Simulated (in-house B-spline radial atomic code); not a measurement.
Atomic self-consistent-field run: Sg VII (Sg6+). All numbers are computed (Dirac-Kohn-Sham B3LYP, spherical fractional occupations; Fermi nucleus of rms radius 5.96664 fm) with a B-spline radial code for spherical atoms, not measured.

Command:
```bash
python run_scf.py task.json out
```
Settings (nuclear radius in fm, mass in u):
```
Z                106
configuration    [Rn] 5f14
hamiltonian      dirac
method           b3lyp
spin_polarised   False
nucleus          fermi
rms_radius       5.96664
atomic_mass      269.12849
speed_of_light   137.035999084
```

Output (hartree, bohr):
```
 radial grid: 68 intervals, B-splines of order 8, outer radius 28.6567 bohr

 iter        energy (Eh)    residual
    1      -40711.473375    2.93e+00
    2      -40724.608835    7.97e-01
    3      -40735.660930    1.56e-01
    4      -40736.002203    5.64e-02
    5      -40736.039554    2.52e-02
    6      -40736.044332    1.35e-03
    7      -40736.044338    1.46e-04
    8      -40736.044338    1.03e-04
    9      -40736.044338    3.45e-06
   10      -40736.044338    2.36e-07

 total energy                    -40736.04434
 kinetic                           54933.0804
 electron-nucleus                -109591.4389
 Hartree                           14546.3883
 exact exchange                     -120.9995
 exchange-correlation               -503.0747

 first-order corrections (not in the total)
   Gaunt                            71.5139
   retardation                      -7.3609
   frequency dependence             -1.9703
   self-energy                      65.1877
   Uehling                         -20.8363
   Wichmann-Kroll                    1.2698
   recoil                            0.0427

 orbital      occ     eigenvalue          <r>       <r^2>       <1/r>       r_max    small
 1s1/2      2.000     -6077.6678    0.0108802 0.000170485     162.564    0.006084  1.79e-01
 2s1/2      2.000     -1206.3035    0.0447011  0.00244598      42.706     0.03844  4.35e-02
 2p1/2      2.000     -1171.5159    0.0352388  0.00161398     42.9639     0.02597  4.40e-02
 2p3/2      4.000      -878.5257    0.0475725  0.00276408     26.9122     0.03693  3.45e-02
 3s1/2      2.000      -320.4747     0.117574    0.016006     15.1834      0.1098  1.52e-02
 3p1/2      2.000      -303.9196     0.109273   0.0141025     15.1552      0.1004  1.53e-02
 3p3/2      4.000      -233.8696      0.13125   0.0200789     10.8841      0.1218  1.25e-02
 3d3/2      4.000      -208.0196     0.112238   0.0147982     10.7832     0.09255  1.24e-02
 3d5/2      6.000      -195.2634     0.118397   0.0163391      10.073     0.09793  1.17e-02
 4s1/2      2.000       -90.6130     0.252798    0.072366     6.49131      0.2431  5.82e-03
 4p1/2      2.000       -82.6982     0.248861   0.0707385     6.39815      0.2377  5.74e-03
 4p3/2      4.000       -63.1517     0.289598   0.0953303     4.94749      0.2773  4.67e-03
 4d3/2      4.000       -50.7674     0.281905   0.0915495     4.77681      0.2635  4.44e-03
 4d5/2      6.000       -47.4321     0.293182   0.0987865     4.52467      0.2741  4.21e-03
 5s1/2      2.000       -24.0419     0.507241    0.287988     2.97077      0.4891  2.11e-03
 5p1/2      2.000       -20.6202     0.518796     0.30263     2.86284      0.4961  2.00e-03
 5p3/2      4.000       -15.2959     0.601968    0.406926     2.30231      0.5725  1.58e-03
 4f5/2      6.000       -31.1285     0.273633   0.0866583     4.29897      0.2262  3.86e-03
 4f7/2      8.000       -30.1737     0.278941    0.089898     4.20471      0.2307  3.76e-03
 5d3/2      4.000       -10.2894     0.647407    0.475669     2.08825      0.5985  1.34e-03
 5d5/2      6.000        -9.5114     0.674331    0.515886     1.98438      0.6215  1.25e-03
 6s1/2      2.000        -5.9496      1.07566     1.28884     1.27655           1  5.63e-04
 6p1/2      2.000        -4.7998      1.16042     1.50492      1.1687       1.063  4.83e-04
 6p3/2      4.000        -3.7956      1.37644     2.11212    0.943306       1.257  3.45e-04
 5f5/2      6.000        -3.7826      0.83999    0.829129     1.55483      0.6967  8.12e-04
 5f7/2      8.000        -3.6432     0.861259    0.872265     1.51329      0.7112  7.76e-04
```

Cost of the run: 3.1 s on 1 thread of Arm Neoverse V1, with other jobs on the host.

For the Dirac Hamiltonian the kinetic term is c α·p + (β - 1)c².
